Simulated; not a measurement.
Pu+, configuration [Rn] 5f6 7s1.

Method: scalar-relativistic Kohn-Sham, Slater X-alpha with alpha = 0.582, spin-polarised, spherical densities, finite nucleus; open shells are filled with parallel spins first (spin-orbit coupling, left out, can overturn this in heavy ions); Fermi nuclear charge, rms radius 5.8948 fm; computed with a radial shooting solver on a logarithmic mesh with Libxc functionals.

Energy parts (hartree):
part                   energy
total             -29464.9881
kinetic            34915.8974
electron-nucleus  -74888.6282
Hartree            10913.8785
exchange            -406.1358

Orbitals (lengths in bohr, moments of r in powers of bohr; r(max) is where P^2 peaks):
orbital  occ.  eigenvalue (hartree)      <r^2>    r(max)
1s up       1             -4481.549  0.0002469  0.007829
1s down     1             -4481.549  0.0002469  0.007829
2s up       1             -844.2850   0.003679   0.04680
2s down     1             -844.2840   0.003679   0.04680
2p up       3             -696.7648   0.003324   0.04020
2p down     3             -696.7640   0.003324   0.04020
3s up       1             -214.4619    0.02358    0.1326
3s down     1             -214.4445    0.02358    0.1326
3p up       3             -173.7268    0.02548    0.1359
3p down     3             -173.7088    0.02548    0.1359
3d up       5             -139.3339    0.02126    0.1111
3d down     5             -139.3194    0.02125    0.1111
4s up       1             -55.23007     0.1085    0.2950
4s down     1             -55.21673     0.1085    0.2950
4p up       3             -41.93824     0.1274    0.3164
4p down     3             -41.92583     0.1274    0.3164
4d up       5             -28.91195     0.1387    0.3193
4d down     5             -28.89831     0.1387    0.3193
4f up       7             -15.24521     0.1366    0.2759
4f down     7             -15.22613     0.1364    0.2760
5s up       1             -12.44544     0.4597    0.6097
5s down     1             -12.38130     0.4578    0.6091
5p up       3              -8.28803     0.5881    0.6791
5p down     3              -8.20526     0.5850    0.6779
5d up       5              -4.01912     0.8184    0.7667
5d down     5              -3.91689     0.8133    0.7644
5f up       6              -0.24632      2.752     1.006
5f down     0              -0.13693      3.108     1.003
6s up       1              -1.97821      2.257     1.296
6s down     1              -1.86412      2.283     1.298
6p up       3              -1.00596      3.598     1.564
6p down     3              -0.90932      3.671     1.574
7s up       1              -0.31245      16.34     3.349
7s down     0              -0.23889      17.62     3.370

The highest occupied level is 5f up at -6.703 eV. For comparison, the ionisation energy in NIST's Atomic Spectra Database is 11.5 eV (semi-empirical). In exact Kohn-Sham theory the highest level is minus the ionisation energy, but local and semilocal functionals leave it too shallow, through self-interaction and a potential that decays too fast; potentials with the right tail come closer. The density falls to 0.001 e/bohr^3 at r = 4.64 bohr. Spin moment in Bohr magnetons: 7. Summed over all electrons, <r^2> = 76.51 bohr^2, which gives a Langevin (diamagnetic) susceptibility term of -60.6 x 10^-6 cm^3/mol. The spin density at the nucleus is 160.5 e/bohr^3 (1s 0.5, 2s -2.0, 3s -9.9, 4s 7.2, 5s -49.3, 6s 28.1, 7s 185.8). The electron density at the nucleus is 7.977e+06 e/bohr^3 (large components only).

Time and hardware: the calculation behind this took 0.33 s of wall time on one thread (processor not recorded).
